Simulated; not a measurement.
Reactions of AlB2H5O (`B[O][AlH][BH2]`).

Calculated with an electronic-structure code (gas phase, PBE0-D4/def2-TZVP geometries, no zero-point term in ΔE). CCSD(T)/CBS is the MP2 limit (def2-TZVPP, def2-QZVPP) plus CCSD(T) − MP2 in def2-TZVPP, frozen cores. This one scheme is used for every species. For Ge, Se outer-core shells are correlated without core-valence functions, which leaves a few kJ/mol of doubt a bond. Scalar relativity is left out up to krypton. Each species was taken in one conformer, which may not be the lowest. Close contacts that the SMILES don't draw, and that count in the energies: H···Al 1.90 Å in `[SiH3][Al]1[BH][SiH2]1`; H···Al 1.94 Å in `B[O][Al]1[BH][SiH2]1`.

**Question.** Order these by ΔE at CCSD(T)/CBS, lowest first. (An estimate is asked.)
A. `B[O][AlH][BH2]` + `N[SiH2][GeH3]` → `B[O][AlH][NH2]` + `B[SiH2][GeH3]`
B. `B[O][AlH][BH2]` → `BB[O][AlH2]`
C. `B[O][AlH][BH2]` + `C=C=[Se]` → `[BH2][AlH2]` + `BOC=C=[Se]`
D. `B[O][AlH][BH2]` + `O=C(O)CS` → `B[O][AlH][CH2]S` + `BC(=O)O`
E. `B[O][AlH][BH2]` + `COCN` → `BOCN` + `B[O][AlH][CH3]`
F. `B[O][AlH][BH2]` + CH₃OH → `[BH2][AlH][O]C` + `BO`
G. `B[O][AlH][BH2]` + `[SiH3][Al]1[BH][SiH2]1` → `[BH2][AlH][SiH3]` + `B[O][Al]1[BH][SiH2]1`
H. `B[O][AlH][BH2]` + CH₄ → `B[O][AlH][CH3]` + BH₃

**Answer.** E (-271.4 kJ/mol), A (-77.3 kJ/mol), D (-53.2 kJ/mol), H (-23.9 kJ/mol), B (-4.6 kJ/mol), F (+4.5 kJ/mol), G (+26.6 kJ/mol), C (+251.5 kJ/mol).

Largest T1 diagnostic: 0.019, for `BC(=O)O`.

Wall times of runs on species here (4 to 11 atoms): PBE0-D4/def2-TZVPP single point (22 runs), 0.25 to 6 s each on 2 to 4 threads; PBE0-D4/def2-TZVP vibrational analysis (19 runs), 1.7 s to 4 min each on 2 threads. They ran on various AMD EPYC, Arm Neoverse and Intel Xeon processors (where recorded). Some hosts were shared, so the times are rough. The program was a development build.
